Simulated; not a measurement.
The gradient vanishes at this geometry of CH2Cl3Si (point group C2v).

```xyz
7

C     -1.1988    -0.0001     0.0000
Si     0.6485     0.0001     0.0000
Cl     2.7480     0.0002     0.0000
Cl     0.6603    -2.1487     0.0000
Cl     0.6599     2.1488     0.0000
H     -1.7590     0.9370     0.0000
H     -1.7589    -0.9373     0.0000
```
Charge 0, spin multiplicity 2.

### Question
Minimum or saddle, according to PBE/def2-TZVP, unrestricted?

### Answer
Saddle of order 2, 138i, 123i cm⁻¹. Vibrational wavenumbers (cm⁻¹): 138i, 123i, 253, 257, 282, 290, 335, 433, 494, 702, 772, 810 (the lowest ones). The lowest imaginary mode moves mainly H7, H6, C1. Stepping along it and relaxing lowers the energy by 2.22 eV: the bonds are kept (that point against this one: Cl–Si 2.05/2.06 against 2.10/2.15 Å; sorted bond angles differing by up to 70°, as the planar silicon becomes tetrahedral), and the point group is then Cs (minimum). At the final point <S²> = 0.75.
